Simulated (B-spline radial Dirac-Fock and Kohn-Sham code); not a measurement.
## Scattering functions of Es⁸⁵⁺

System: the Es⁸⁵⁺ ion in the configuration 1s2 2s2 2p6 3s2 3p2.

The run's input, task.json:

```json
{"items": [{
  "Z": 99,
  "q": 85,
  "cfg": [[1, 0, 2], [2, 0, 2], [2, 1, 6], [3, 0, 2], [3, 1, 2]],
  "A": 252,
  "rrms": 5.8505,
  "do": ["scatter"],
  "s": [0.0, 0.05, 0.1, 0.15, 0.2, 0.25, 0.3, 0.35, 0.4, 0.45, 0.5, 0.6, 0.7, 0.8, 0.9, 1.0, 1.1, 1.2, 1.4, 1.6, 1.8, 2.0, 2.5, 3.0, 3.5, 4.0, 5.0, 6.0],
  "pz": [0, 0.1, 0.14, 0.19, 0.27, 0.38, 0.53, 0.73, 1.0, 1.4, 2.0, 2.8, 3.9, 5.4, 7.5, 10.0, 15.0, 20.0, 28.0, 39.0, 55.0],
  "hv_scatter": [1000, 8047.8, 10000, 20000, 50000, 200000, 500000, 1000000]
}]}
```

Command: `python xray_run.py task.json out`

Method: relativistic Hartree-Fock (Dirac-Fock) wave functions, averaged over the configuration. Computed with an atomic code on a B-spline grid. f₀ is the Fourier transform of the spherical electron density, S the Waller-Hartree incoherent function, and s = sin θ/λ. The electron scattering factor follows from the Mott-Bethe formula f_e = 0.023934 Å⁻¹·(Z − f₀)/s².

```csv
s (Å⁻¹),f₀,S,f_e (Å)
0,14.000,0.000,–
0.05,13.998,0.002,813.773
0.1,13.993,0.009,203.456
0.15,13.984,0.021,90.434
0.2,13.972,0.037,50.876
0.25,13.957,0.058,32.567
0.3,13.937,0.084,22.621
0.35,13.915,0.114,16.624
0.4,13.889,0.148,12.732
0.45,13.860,0.186,10.063
0.5,13.828,0.229,8.154
0.6,13.753,0.327,5.667
0.7,13.666,0.441,4.168
0.8,13.567,0.568,3.195
0.9,13.457,0.710,2.528
1,13.335,0.863,2.050
1.1,13.203,1.027,1.697
1.2,13.062,1.200,1.428
1.4,12.754,1.570,1.053
1.6,12.417,1.961,0.809
1.8,12.057,2.363,0.642
2,11.680,2.768,0.522
2.5,10.706,3.744,0.338
3,9.748,4.620,0.237
3.5,8.862,5.375,0.176
4,8.079,6.024,0.136
5,6.825,7.105,0.088
6,5.889,8.018,0.062
```

f₀ starts at the number of electrons, 14, and has fallen to half at s ≈ 4.86 Å⁻¹. The sum of ⟨r²⟩ over the electrons is 0.09466 bohr². For an ion f_e diverges as s goes to zero, because of the net charge.
